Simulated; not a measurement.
One change: `CSSCF` becomes `FC[S][SnH2][Cl]`.

PBE0-D4/def2-TZVP geometries, multiplicity 1. Each molecule was computed in one conformer, which needn't be the lowest.

Elements past krypton have def2 core potentials.

| property | `CSSCF` |
| --- | --- |
| HOMO–LUMO gap (PBE0/def2-TZVPP) / eV | 6.54 |
| LUMO energy (PBE0/def2-TZVPP) / eV | -0.46 |
| size of the dipole moment (PBE/def2-TZVPP) / D | 0.50 |
| HOMO–LUMO gap (B3LYP/def2-TZVPP) / eV | 6.08 |
| HOMO energy (PBE0/def2-TZVPP) / eV | -6.99 |
| HOMO–LUMO gap (PBE/def2-TZVPP) / eV | 4.32 |

**Question.** Give the same properties after the change, and the shifts. (An estimate is asked.)

**Answer.** The program gave:
```json
{"property": "HOMO–LUMO gap (PBE0/def2-TZVPP) / eV", "`FC[S][SnH2][Cl]`": "6.45", "shift": "-0.09"}
{"property": "LUMO energy (PBE0/def2-TZVPP) / eV", "`FC[S][SnH2][Cl]`": "-1.23", "shift": "-0.77"}
{"property": "size of the dipole moment (PBE/def2-TZVPP) / D", "`FC[S][SnH2][Cl]`": "1.09", "shift": "0.59"}
{"property": "HOMO–LUMO gap (B3LYP/def2-TZVPP) / eV", "`FC[S][SnH2][Cl]`": "5.92", "shift": "-0.16"}
{"property": "HOMO energy (PBE0/def2-TZVPP) / eV", "`FC[S][SnH2][Cl]`": "-7.67", "shift": "-0.68"}
{"property": "HOMO–LUMO gap (PBE/def2-TZVPP) / eV", "`FC[S][SnH2][Cl]`": "4.33", "shift": "0.01"}
```

With PBE0 the HOMO falls by 0.68 eV and the LUMO falls by 0.77 eV, so the gap narrows by about 0.09 eV. PBE moves the HOMO by -0.66 eV and ωB97M-V by -0.69 eV. Dipoles are sizes alone; their direction can turn.

B3LYP here is the variant with VWN-RPA as its local correlation; programs differ in this.

Positive LUMOs are unbound, so they and the gaps depend on the basis.

Wall-clock times of runs on species here (9 to 10 atoms): PBE0-D4/def2-TZVPP single point (2 runs), 3.6 to 7 s each; wB97M-V/def2-TZVPP single point (2 runs), 12 to 23 s each; PBE0-D4/def2-TZVP relaxation (2 runs), 32 to 91 s each. They ran on 4 threads of Arm Neoverse N1 or Arm Neoverse V1. The hosts were shared, so the times are rough. The program was a development build.
